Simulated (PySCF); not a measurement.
C₂H₉InO, neutral, multiplicity 1. Atoms are numbered in the order given.

```xyz
13

In     0.5103    -0.0116     0.4408
H      0.6466    -1.7567     0.3979
H      1.8958     0.9329    -0.0514
C     -1.1285     0.8951     1.5388
H     -1.2589     1.9489     1.2529
H     -0.9290     0.8552     2.6210
H     -2.0706     0.3572     1.3532
C     -1.3740    -0.8515    -2.1859
O     -0.4521     0.1312    -1.7539
H     -1.8346    -0.5666    -3.1454
H     -2.1636    -0.9096    -1.4254
H     -0.9061    -1.8455    -2.2781
H      0.2473     0.2427    -2.4083
```
Charge 0, spin multiplicity 1.

Coordinates come from a PBE0-D3(BJ)/def2-SVP optimisation. The structure was generated by enumeration; whether it is a known compound was not checked. The def2 effective core potentials stand for the cores of In; spin–orbit coupling is left out.

Calculation: PBE/def2-TZVP run with PySCF.

ESP charges are fitted to the potential on shells at 1.4 to 2.0 van der Waals radii. Atomic charges (e):

```csv
atom,ESP fit,Mulliken,Löwdin
In1,0.62,0.52,0.13
H2,-0.27,-0.17,-0.09
H3,-0.28,-0.16,-0.09
C4,-0.59,-0.69,-0.56
H5,0.12,0.13,0.12
H6,0.13,0.13,0.12
H7,0.12,0.12,0.12
C8,-0.23,-0.21,-0.36
O9,-0.42,-0.40,0.07
H10,0.12,0.13,0.11
H11,0.16,0.14,0.13
H12,0.11,0.14,0.11
H13,0.41,0.33,0.19
```
